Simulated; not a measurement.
Tm3+, configuration [Kr] 4d10 4f14 5p6 (not the ground configuration).

Method: Dirac Kohn-Sham, LDA (Slater exchange, Perdew-Wang correlation), spin-unpolarised, spherical densities, finite nucleus; Fermi nuclear charge, rms radius 5.2256 fm; computed with a radial shooting solver on a logarithmic mesh with Libxc functionals.

Energy parts (eV):
total: -369173.64
kinetic: 408535.93
electron-nucleus: -913394.67
Hartree: 143239.21
exchange-correlation: -7554.12

Orbitals (lengths in bohr, moments of r in powers of bohr; r(max) is where P^2 peaks):
| orbital | occ. | eigenvalue (eV) | r(max) | small-component weight |
|---|---|---|---|---|
| 1s1/2 | 2 | -59180.21 | 0.01262 | 6.68e-02 |
| 2s1/2 | 2 | -10003.54 | 0.07213 | 1.49e-02 |
| 2p1/2 | 2 | -9541.441 | 0.05403 | 1.50e-02 |
| 2p3/2 | 4 | -8562.229 | 0.06036 | 1.38e-02 |
| 3s1/2 | 2 | -2267.608 | 0.2037 | 4.83e-03 |
| 3p1/2 | 2 | -2063.421 | 0.1912 | 4.78e-03 |
| 3p3/2 | 4 | -1856.666 | 0.2044 | 4.42e-03 |
| 3d3/2 | 4 | -1506.476 | 0.1610 | 4.31e-03 |
| 3d5/2 | 6 | -1461.227 | 0.1646 | 4.20e-03 |
| 4s1/2 | 2 | -467.8018 | 0.4652 | 1.56e-03 |
| 4p1/2 | 2 | -385.6999 | 0.4667 | 1.47e-03 |
| 4p3/2 | 4 | -339.0774 | 0.4952 | 1.33e-03 |
| 4d3/2 | 4 | -203.6712 | 0.4970 | 1.15e-03 |
| 4d5/2 | 6 | -195.2240 | 0.5062 | 1.11e-03 |
| 4f5/2 | 6 | -31.9703 | 0.4965 | 6.65e-04 |
| 4f7/2 | 8 | -30.7946 | 0.5023 | 6.47e-04 |
| 5p1/2 | 2 | -60.3464 | 1.186 | 2.55e-04 |
| 5p3/2 | 4 | -54.2303 | 1.271 | 2.23e-04 |

The highest occupied level is 4f7/2 at -30.795 eV. The electron density at the nucleus is 9.449e+05 e/bohr^3.

Time and hardware: the run behind this needed 0.12 s of wall time on one thread (processor not recorded).
